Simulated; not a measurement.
Born–Oppenheimer molecular dynamics of C2H9FOSi2 (15 atoms, charge 0, multiplicity 1). It goes on from the last frame of an earlier run, with new velocities.

Method: RKS PBE0/STO-3G.

| Quantity | Value |
| --- | --- |
| ensemble | NVT, Langevin thermostat |
| time step | 0.5 fs |
| steps asked | 250 |
| set temperature | 700 K |
| friction | 0.005 /fs |
| temperature schedule | 62 steps to 700 K, then 188 steps to 175 K |
| seed | 527453 |

Frames 1 fs apart, positions in Å, forces in eV/Å.

Velocities at 110 fs (Å/ps):

```
C -8.27 -1.77 -1.67
Si 2.87 3.32 0.84
O 1.87 -2.93 -2.39
Si 1.89 -3.16 1.15
C -8.16 7.88 -0.37
F -3.40 3.52 -2.60
H -29.91 -8.18 -29.16
H 15.81 -1.43 5.78
H 9.76 -5.38 -30.31
H -37.88 14.26 39.95
H 18.12 11.34 -21.13
H -10.36 -6.25 15.31
H 7.98 2.87 -20.26
H 2.24 -15.91 0.65
H -6.06 18.71 -10.71
```

```xyz
15
Properties=species:S:1:pos:R:3:forces:R:3 time_fs=110 energy_less_start_eV=0.631 T=354
C -0.588 -1.008 1.581 0.28 1.00 0.97
Si 0.849 -0.637 0.519 1.23 -0.07 -3.83
O 1.133 -2.031 -0.588 0.35 0.38 2.26
Si 0.448 1.207 -0.862 4.29 -0.28 0.15
C -1.223 1.145 -1.583 -0.47 1.27 -2.51
F -2.101 1.168 -0.497 -1.18 0.27 -0.01
H -1.437 -1.186 0.950 -0.81 -0.20 -0.39
H -0.799 -0.108 2.197 -0.07 -0.96 0.09
H -0.378 -1.903 2.160 -0.31 0.00 0.60
H 2.139 -0.500 1.152 -0.11 0.25 0.71
H 1.613 -2.643 0.127 -0.67 0.56 -1.29
H 1.521 1.438 -1.940 -1.43 -0.72 1.23
H 0.611 2.426 -0.103 -0.38 -0.01 0.20
H -1.317 2.056 -2.347 -0.48 -1.88 1.74
H -1.349 0.208 -2.187 -0.24 0.41 0.09
15
Properties=species:S:1:pos:R:3:forces:R:3 time_fs=111 energy_less_start_eV=0.464 T=446
C -0.596 -1.009 1.579 -0.54 0.87 -0.40
Si 0.852 -0.634 0.519 0.64 -0.28 -3.86
O 1.135 -2.034 -0.590 0.03 1.06 1.80
Si 0.451 1.204 -0.861 3.65 -0.37 0.23
C -1.232 1.154 -1.584 0.07 0.67 -2.09
F -2.104 1.171 -0.500 -1.33 0.30 0.12
H -1.468 -1.195 0.922 0.34 0.13 0.57
H -0.785 -0.114 2.203 -0.24 -0.89 0.15
H -0.370 -1.907 2.133 -0.33 -0.27 0.84
H 2.102 -0.484 1.196 0.26 0.23 0.76
H 1.627 -2.629 0.100 -0.28 0.05 -0.68
H 1.504 1.428 -1.918 -1.06 -0.67 0.82
H 0.617 2.429 -0.123 -0.37 0.10 0.34
H -1.316 2.032 -2.338 -0.58 -1.10 1.31
H -1.357 0.228 -2.197 -0.25 0.18 0.11
15
Properties=species:S:1:pos:R:3:forces:R:3 time_fs=112 energy_less_start_eV=0.376 T=499
C -0.605 -1.009 1.577 -0.97 0.49 -1.45
Si 0.856 -0.631 0.518 0.24 -0.48 -3.72
O 1.137 -2.037 -0.591 -0.54 1.97 1.07
Si 0.455 1.201 -0.860 2.63 -0.50 0.62
C -1.241 1.163 -1.587 0.65 -0.48 -1.09
F -2.108 1.175 -0.502 -1.45 0.33 0.24
H -1.495 -1.204 0.899 1.10 0.38 1.24
H -0.773 -0.128 2.210 -0.43 -0.62 0.29
H -0.365 -1.911 2.114 -0.35 -0.41 0.93
H 2.066 -0.466 1.250 0.43 0.18 0.68
H 1.638 -2.616 0.067 0.34 -0.67 0.19
H 1.477 1.412 -1.886 -0.37 -0.55 0.10
H 0.618 2.430 -0.139 -0.34 0.17 0.44
H -1.317 1.999 -2.316 -0.71 0.26 0.36
H -1.369 0.249 -2.208 -0.24 -0.07 0.10
15
Properties=species:S:1:pos:R:3:forces:R:3 time_fs=113 energy_less_start_eV=0.427 T=466
C -0.614 -1.010 1.573 -0.88 -0.13 -1.91
Si 0.859 -0.628 0.516 0.04 -0.65 -3.34
O 1.139 -2.038 -0.592 -0.96 2.60 0.56
Si 0.459 1.197 -0.859 1.32 -0.58 1.32
C -1.250 1.171 -1.591 1.15 -1.98 0.30
F -2.113 1.179 -0.505 -1.52 0.35 0.34
H -1.512 -1.208 0.886 1.37 0.50 1.54
H -0.765 -0.148 2.222 -0.57 -0.26 0.44
H -0.363 -1.920 2.103 -0.42 -0.26 0.76
H 2.033 -0.446 1.310 0.40 0.12 0.47
H 1.654 -2.610 0.037 0.80 -1.13 0.79
H 1.444 1.392 -1.852 0.59 -0.36 -0.88
H 0.615 2.434 -0.149 -0.31 0.15 0.47
H -1.323 1.968 -2.291 -0.83 1.93 -0.91
H -1.385 0.267 -2.215 -0.20 -0.29 0.07
15
Properties=species:S:1:pos:R:3:forces:R:3 time_fs=114 energy_less_start_eV=0.497 T=440
C -0.623 -1.011 1.568 -0.34 -0.75 -1.76
Si 0.863 -0.625 0.513 0.07 -0.77 -2.68
O 1.140 -2.039 -0.592 -0.90 2.60 0.58
Si 0.464 1.193 -0.858 0.04 -0.57 1.99
C -1.258 1.178 -1.595 1.47 -3.06 1.38
F -2.119 1.183 -0.507 -1.50 0.35 0.37
H -1.515 -1.204 0.886 1.14 0.47 1.43
H -0.762 -0.173 2.239 -0.64 0.05 0.51
H -0.366 -1.932 2.099 -0.51 0.09 0.43
H 2.004 -0.423 1.374 0.17 0.02 0.10
H 1.678 -2.615 0.014 0.78 -1.01 0.79
H 1.418 1.370 -1.827 1.51 -0.18 -1.80
H 0.609 2.439 -0.155 -0.27 0.07 0.44
H -1.335 1.955 -2.275 -0.87 3.10 -1.82
H -1.403 0.281 -2.223 -0.15 -0.42 0.05
15
Properties=species:S:1:pos:R:3:forces:R:3 time_fs=115 energy_less_start_eV=0.414 T=461
C -0.632 -1.012 1.562 0.58 -1.05 -0.97
Si 0.866 -0.622 0.509 0.18 -0.83 -1.87
O 1.141 -2.038 -0.591 -0.37 2.03 1.01
Si 0.470 1.189 -0.856 -0.78 -0.41 2.24
C -1.265 1.183 -1.599 1.55 -2.67 1.28
F -2.126 1.187 -0.509 -1.44 0.33 0.37
H -1.509 -1.194 0.901 0.41 0.32 0.89
H -0.765 -0.198 2.260 -0.63 0.19 0.40
H -0.374 -1.943 2.100 -0.58 0.42 0.06
H 1.978 -0.400 1.436 -0.11 -0.09 -0.34
H 1.710 -2.629 -0.001 0.29 -0.39 0.32
H 1.406 1.348 -1.820 1.97 -0.07 -2.25
H 0.600 2.443 -0.155 -0.21 -0.06 0.36
H -1.355 1.973 -2.275 -0.74 2.74 -1.50
H -1.422 0.292 -2.230 -0.12 -0.49 0.00
15
Properties=species:S:1:pos:R:3:forces:R:3 time_fs=116 energy_less_start_eV=0.263 T=518
C -0.640 -1.015 1.554 1.68 -0.84 0.23
Si 0.869 -0.620 0.505 0.27 -0.85 -1.01
O 1.141 -2.036 -0.589 0.29 1.30 1.46
Si 0.475 1.185 -0.854 -0.86 -0.10 1.81
C -1.271 1.185 -1.601 1.35 -1.12 0.28
F -2.133 1.191 -0.510 -1.33 0.29 0.33
H -1.500 -1.183 0.924 -0.68 0.08 0.05
H -0.776 -0.221 2.286 -0.52 0.11 0.09
H -0.387 -1.950 2.100 -0.56 0.55 -0.21
H 1.952 -0.378 1.494 -0.36 -0.20 -0.79
H 1.742 -2.647 -0.014 -0.36 0.36 -0.21
H 1.412 1.325 -1.834 1.72 -0.06 -1.95
H 0.589 2.448 -0.151 -0.13 -0.21 0.25
H -1.381 2.016 -2.291 -0.42 1.17 -0.28
H -1.442 0.300 -2.237 -0.09 -0.48 -0.05
15
Properties=species:S:1:pos:R:3:forces:R:3 time_fs=117 energy_less_start_eV=0.227 T=543
C -0.647 -1.018 1.548 2.53 -0.28 1.31
Si 0.872 -0.618 0.501 0.22 -0.87 -0.23
O 1.140 -2.033 -0.586 0.81 0.71 1.69
Si 0.479 1.181 -0.850 -0.37 0.24 0.79
C -1.277 1.187 -1.603 1.01 0.41 -0.63
F -2.140 1.195 -0.512 -1.18 0.23 0.26
H -1.497 -1.173 0.946 -1.69 -0.13 -0.75
H -0.794 -0.243 2.312 -0.34 -0.06 -0.34
H -0.406 -1.950 2.098 -0.44 0.38 -0.29
H 1.924 -0.360 1.544 -0.47 -0.28 -1.14
H 1.771 -2.660 -0.029 -0.85 0.92 -0.53
H 1.434 1.301 -1.866 0.91 -0.10 -1.05
H 0.576 2.449 -0.144 -0.04 -0.34 0.13
H -1.412 2.070 -2.308 -0.05 -0.45 0.86
H -1.461 0.306 -2.243 -0.05 -0.38 -0.08
15
Properties=species:S:1:pos:R:3:forces:R:3 time_fs=118 energy_less_start_eV=0.303 T=509
C -0.653 -1.022 1.542 2.59 0.28 1.75
Si 0.876 -0.617 0.496 0.04 -0.91 0.36
O 1.140 -2.030 -0.582 1.05 0.41 1.66
Si 0.483 1.177 -0.847 0.28 0.48 -0.44
C -1.282 1.190 -1.606 0.63 1.33 -1.10
F -2.149 1.200 -0.513 -0.99 0.17 0.16
H -1.510 -1.164 0.961 -1.99 -0.19 -1.05
H -0.813 -0.264 2.334 -0.14 -0.16 -0.71
H -0.429 -1.947 2.093 -0.27 0.01 -0.24
H 1.890 -0.343 1.583 -0.44 -0.34 -1.35
H 1.793 -2.667 -0.048 -1.08 1.18 -0.60
H 1.465 1.276 -1.909 -0.05 -0.11 0.05
H 0.562 2.446 -0.135 0.06 -0.39 0.05
H -1.445 2.120 -2.316 0.30 -1.57 1.50
H -1.480 0.307 -2.249 0.01 -0.18 -0.05
15
Properties=species:S:1:pos:R:3:forces:R:3 time_fs=119 energy_less_start_eV=0.390 T=447
C -0.656 -1.024 1.537 1.65 0.54 1.33
Si 0.879 -0.616 0.492 -0.25 -0.99 0.74
O 1.141 -2.029 -0.577 0.90 0.51 1.35
Si 0.487 1.172 -0.843 0.72 0.57 -1.50
C -1.286 1.193 -1.609 0.26 1.65 -1.16
F -2.158 1.204 -0.514 -0.77 0.10 0.04
H -1.539 -1.157 0.965 -1.31 -0.11 -0.73
H -0.833 -0.286 2.349 0.02 -0.08 -0.86
H -0.453 -1.944 2.087 -0.08 -0.40 -0.15
H 1.853 -0.331 1.609 -0.26 -0.35 -1.39
H 1.806 -2.663 -0.072 -0.90 1.05 -0.35
H 1.495 1.250 -1.952 -0.80 -0.07 0.94
H 0.549 2.440 -0.127 0.16 -0.35 0.01
H -1.474 2.157 -2.311 0.57 -2.17 1.70
H -1.499 0.306 -2.254 0.11 0.12 0.05
15
Properties=species:S:1:pos:R:3:forces:R:3 time_fs=120 energy_less_start_eV=0.450 T=412
C -0.658 -1.026 1.532 0.15 0.47 0.40
Si 0.882 -0.616 0.488 -0.64 -1.11 0.87
O 1.143 -2.026 -0.571 0.35 0.99 0.80
Si 0.492 1.168 -0.840 0.89 0.54 -2.29
C -1.289 1.198 -1.614 -0.01 1.49 -0.86
F -2.167 1.209 -0.516 -0.56 0.04 -0.07
H -1.581 -1.152 0.962 -0.02 0.05 -0.08
H -0.851 -0.310 2.355 0.14 0.17 -0.77
H -0.478 -1.944 2.080 0.08 -0.73 -0.08
H 1.814 -0.322 1.622 0.04 -0.32 -1.26
H 1.809 -2.650 -0.099 -0.33 0.54 0.14
H 1.517 1.222 -1.985 -1.26 0.00 1.52
H 0.537 2.431 -0.122 0.25 -0.26 0.03
H -1.496 2.174 -2.291 0.73 -2.26 1.51
H -1.516 0.305 -2.260 0.21 0.39 0.14
15
Properties=species:S:1:pos:R:3:forces:R:3 time_fs=121 energy_less_start_eV=0.503 T=389
C -0.660 -1.028 1.529 -1.25 0.15 -0.56
Si 0.885 -0.616 0.485 -1.09 -1.25 0.79
O 1.145 -2.023 -0.565 -0.42 1.64 0.18
Si 0.496 1.164 -0.837 0.78 0.46 -2.75
C -1.293 1.204 -1.619 -0.11 0.87 -0.25
F -2.177 1.213 -0.517 -0.39 -0.02 -0.13
H -1.626 -1.144 0.958 1.24 0.17 0.49
H -0.868 -0.331 2.352 0.22 0.53 -0.47
H -0.504 -1.949 2.073 0.20 -0.86 -0.08
H 1.777 -0.315 1.622 0.42 -0.26 -0.96
H 1.810 -2.633 -0.124 0.47 -0.16 0.71
H 1.527 1.195 -2.003 -1.44 0.10 1.79
H 0.526 2.420 -0.117 0.33 -0.14 0.05
H -1.510 2.171 -2.259 0.76 -1.79 0.99
H -1.531 0.307 -2.266 0.30 0.58 0.21
```

Of the whole run (125 fs, mean temperature of the second half 432 K): The schedule's set-point averaged 350 K over the second half and the system 432 K, so it lags behind the ramp. A run of 0.12 ps of so small a system gives no equilibrium averages. Limits of this set-up: minimal basis.

Time of the run: 12 min on 1 thread of Arm Neoverse V1, on a shared host, peak memory 0.1 GiB.
